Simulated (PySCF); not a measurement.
# UHF on Th⁷¹⁺ (thorium, charge +71)

Configuration: [Ar] 3d1, 2D determinant. Calculation: PySCF 2.14, in an uncontracted even-tempered set (17 s from 23 bohr⁻², ratio 2.5; 13 p from 30 bohr⁻², ratio 2.5; 7 d from 30 bohr⁻², ratio 2.5; 4 f from 100 bohr⁻², ratio 2.7; 3 g from 150 bohr⁻², ratio 2.7); the spin-free X2C one-electron Hamiltonian (Gaussian nucleus).

```json
{
  "Total energy": "-20550.584652 hartree",
  "One-electron energy": "-22391.4687 hartree",
  "Hartree (Coulomb) energy": "2086.4388 hartree",
  "Exchange energy": "-245.5547 hartree",
  "⟨S²⟩": "0.7501",
  "⟨L²⟩": "6.001",
  "Sum of ⟨r⟩": "1.751 bohr",
  "Sum of ⟨r²⟩": "0.2442 bohr²",
  "Traceless quadrupole moment −½Σ⟨3z² − r²⟩ along its main axis": "0.00541 e·bohr²"
}
```

| shell | electrons | mean orbital energy (eV) | spread (eV) | rms radius, mean of both spins (bohr) |
| --- | --- | --- | --- | --- |
| 1s α | 1 | -116218.3 | 0 | 0.0158 |
| 1s β | 1 | -116218.1 | 0 | 0.0158 |
| 2s α | 1 | -26361.2 | 0 | 0.0634 |
| 2s β | 1 | -26349.6 | 0 | 0.0634 |
| 2p α | 3 | -23143.7 | 2.960 | 0.0593 |
| 2p β | 3 | -23131.2 | 12.246 | 0.0593 |
| 3s α | 1 | -10284.7 | 0 | 0.154 |
| 3s β | 1 | -10270.5 | 0 | 0.154 |
| 3p α | 3 | -9337.8 | 5.954 | 0.157 |
| 3p β | 3 | -9320.9 | 14.637 | 0.157 |
| 3d α | 1 | -8613.7 | 0 | 0.140 |

Spin-orbit coupling, absent here, splits the open shell strongly.

Densities and radii are taken from the X2C orbitals without a picture-change correction, which distorts them close to the nucleus.

Spin-orbit constants ζ (cm⁻¹) from the X2C one-electron operator on these orbitals: bare nucleus, nucleus screened by l(l+1)(2l+1)/3 electrons, and screened by the Breit-Pauli mean field of the electrons.

```
shell      bare  screened nucleus  mean field
   2p  16730000          16360000    16250000
   3p   4406000           4308000     4287000
   3d    694100            617000      614300
```

To first order the Landé constant is A = 614300 cm⁻¹, so the lowest level has J = 3/2 and lies 114 eV below the centre of the term. First order in ζ underestimates the shift of the j = l − 1/2 level at high Z.
